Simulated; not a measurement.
`C[CH](C)[Zn][F]` + HBr → `[F][Zn][Br]` + propane at 700 K and 1 bar (ligand exchange at a Zn–C bond).

Isolated molecules relaxed with PBE0-D4/def2-TZVP; ΔE leaves out vibrations. CBS: MP2 limit from def2 TZ/QZ plus the TZ coupled-cluster correction, frozen cores. For Br outer-core shells are correlated without core-valence functions, which leaves a few kJ/mol of doubt a bond. Scalar relativity is left out up to krypton. One conformer a species, not always the lowest.

```csv
species,CCSD(T)/CBS energy (Eh),H − E (kJ/mol),S (J/(mol·K))
`C[CH](C)[Zn][F]`,-1996.57851,329.3,472.5
HBr,-2573.91920,36.5,223.7
`[F][Zn][Br]`,-4451.58211,44.8,332.5
`CCC`,-118.98051,329.4,356.3
```

H − E and S are ideal-gas, rigid-rotor, harmonic terms from PBE0-D4/def2-TZVP, for one conformer and one mirror image of each species. 1 Eh = 2625.50 kJ/mol, R = 8.31446 J/(mol·K).

Question: By hand: ΔE, ΔH, ΔS and ΔG.

Answer: ΔE = (-4451.58211) + (-118.98051) − (-1996.57851) − (-2573.91920) = -0.06491 Eh = -170.4 kJ/mol. Δ(H − E) = 44.8 + 329.4 − 329.3 − 36.5 = 8.4, so ΔH = -162.0 kJ/mol. ΔS = 332.5 + 356.3 − 472.5 − 223.7 = -7.4 J/(mol·K). ΔG = -162.0 − 700 × (-7.4)/1000 = -156.8 kJ/mol.

Question: By hand: the equilibrium constant, and the temperature at which ΔG would vanish if ΔH and ΔS stayed fixed.

Answer: log₁₀ K = −ΔG/(RT ln 10) = 11.7. ΔG = 0 at ΔH/ΔS = 21892 K, far beyond where these terms or the molecules hold.

The number of gas molecules stays the same, so ΔS is small and ΔH decides. A doubt of 5 kJ/mol in ΔE shifts log₁₀ K by 0.4 here. Other conformers and mirror images would add mixing entropy, several J/(mol·K) or more a flexible species. These are equilibria of isolated gas molecules and say nothing of rates. Largest T1 diagnostic: 0.014 (customary marks: 0.02 for closed shells, 0.045 for open ones).

Wall-clock times of runs on species here (2 to 12 atoms): PBE0-D4/def2-TZVP relaxation (4 runs), 2.5 to 19 s each; PBE0-D4/def2-TZVP vibrational analysis (4 runs), 3.5 s to 2.6 min each. They ran on 2 to 8 threads of AMD EPYC 7R13 or Arm Neoverse V1 (where recorded). Some hosts were shared, and the program was a development build.
